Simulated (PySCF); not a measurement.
Job file and geometry (Å, from GFN2-xTB) of an NMR shielding run on `[CH3][GeH2][SiH2]C(Cl)Cl`, C2H8Cl2GeSi, GIAO PBE0/pcSseg-1 NMR shielding, non-relativistic, gas phase (PySCF 2.14.0, density-fitted response routines); density fitting, a coarse starting grid and PySCF grid level 2 are the driver's defaults:

```
$ OMP_NUM_THREADS=1 python probes_run.py task.json out

{"job": {"kind": "nmr", "xc": "PBE0", "basis": "pcSseg-1"}, "charge": 0, "multiplicity": 1}
C      1.980139     0.496057     0.533075
Ge     0.941663    -1.019429    -0.180043
Si    -1.172034    -0.507166    -1.047040
C     -1.923223     0.686114     0.265101
Cl    -1.546554     0.020853     1.864423
Cl    -1.145743     2.269428     0.085035
H      2.947350     0.157756     0.896912
H      2.149233     1.240879    -0.240980
H      1.457907     0.977223     1.355271
H      1.788672    -1.675550    -1.246577
H      0.860549    -2.089349     0.877814
H     -1.233762     0.224891    -2.313230
H     -2.107719    -1.633976    -1.101034
H     -2.997154     0.851794     0.229106
```

Task: What does the program print?

Result: 
```
coarse grid: 56600 points
cycle   1  E = -3366.7754291169  dE = -2.974e-01  |g| = 9.125e-01  |ddm| = 3.482e+00
cycle   2  E = -3366.7231180465  dE =  5.231e-02  |g| = 9.807e-01  |ddm| = 1.085e+00
cycle   3  E = -3366.8478868275  dE = -1.248e-01  |g| = 1.376e-01  |ddm| = 7.386e-01
cycle   4  E = -3366.8518596657  dE = -3.973e-03  |g| = 6.334e-02  |ddm| = 1.566e-01
cycle   5  E = -3366.8526952309  dE = -8.356e-04  |g| = 7.354e-03  |ddm| = 5.148e-02
cycle   6  E = -3366.8527084284  dE = -1.320e-05  |g| = 2.405e-03  |ddm| = 9.892e-03
cycle   7  E = -3366.8527097551  dE = -1.327e-06  |g| = 5.759e-04  |ddm| = 2.406e-03
final grid: 113848 points
cycle   8  E = -3366.8527294760  dE = -4.140e-08  |g| = 6.950e-04  |ddm| = 2.094e-03
cycle   9  E = -3366.8527294268  dE =  4.921e-08  |g| = 8.700e-04  |ddm| = 1.378e-03
cycle  10  E = -3366.8527295758  dE = -1.490e-07  |g| = 3.989e-05  |ddm| = 7.230e-04
cycle  11  E = -3366.8527295762  dE = -3.838e-10  |g| = 1.179e-05  |ddm| = 5.874e-05
converged SCF energy = -3366.8527295762

GIAO shielding tensors (ppm)
atom      isotropic    diamagn.    paramagn.     s11        s22        s33       span
  0 C      191.887     249.939     -58.052    188.215    190.134    197.312      9.097
  1 Ge    1602.816    2756.026   -1153.211   1528.514   1556.731   1723.203    194.689
  2 Si     387.570     878.331    -490.761    328.094    393.907    440.708    112.614
  3 C      115.467     252.468    -137.001     74.479    132.518    139.405     64.926
  4 Cl     709.292    1147.574    -438.282    458.222    687.626    982.027    523.804
  5 Cl     707.945    1147.233    -439.288    408.882    723.455    991.497    582.615
  6 H       31.150      28.125       3.025     25.229     27.463     40.758     15.529
  7 H       31.160      29.637       1.524     26.267     28.255     38.960     12.693
  8 H       30.801      30.126       0.674     24.546     30.416     37.439     12.893
  9 H       28.133      28.947      -0.813     21.210     22.402     40.788     19.579
 10 H       27.763      29.192      -1.429     21.177     22.677     39.435     18.258
 11 H       27.344      27.879      -0.535     23.021     25.281     33.730     10.709
 12 H       27.168      28.016      -0.849     23.257     24.805     33.442     10.185
 13 H       25.913      29.183      -3.270     20.585     25.299     31.855     11.270
```

Relativistic effects, spin–orbit coupling among them, are left out; they matter for Ge and for the light atoms bonded to it.

Size and cost of the density-fitted run: 187 basis functions, 56 s wall time on 1 thread of an Arm Neoverse N1, shared host; peak memory 0.78 GiB.
